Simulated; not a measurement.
Species: Hs62+. Configuration: [Kr] 4d10 (the NIST ground configuration).

All-electron calculation, scalar-relativistic Kohn-Sham, PBE, spin-polarised, spherical densities, point nucleus. Program: a radial shooting solver on a logarithmic mesh with Libxc functionals.

Energy parts (eV):
total: -1077959.94
kinetic: 1426365.24
electron-nucleus: -2693436.93
Hartree: 202434.64
exchange-correlation: -13322.90

Orbitals (lengths in bohr, moments of r in powers of bohr; <r^-3> diverges for s and p1/2):
| orbital | occ. | eigenvalue (eV) | <r^-3> |
|---|---|---|---|
| 1s | 2 | -178636.7 | - |
| 2s | 2 | -38499.82 | - |
| 2p | 6 | -30291.89 | 97720 |
| 3s | 2 | -12697.71 | - |
| 3p | 6 | -10481.75 | 25870 |
| 3d | 10 | -9092.110 | 2388 |
| 4s | 2 | -5686.148 | - |
| 4p | 6 | -4903.377 | 8701 |
| 4d | 10 | -4355.254 | 795.9 |
| 5s | 0 | -3182.765 | - |
| 5p | 0 | -2840.171 | 3746 |

The highest occupied level is 4d at -4355.3 eV. Summed over all electrons, <r^2> = 1.582 bohr^2, which gives a Langevin (diamagnetic) susceptibility term of -1.25 x 10^-6 cm^3/mol.

Cost: the calculation behind this needed 0.48 s (wall time) on one thread (processor not recorded).
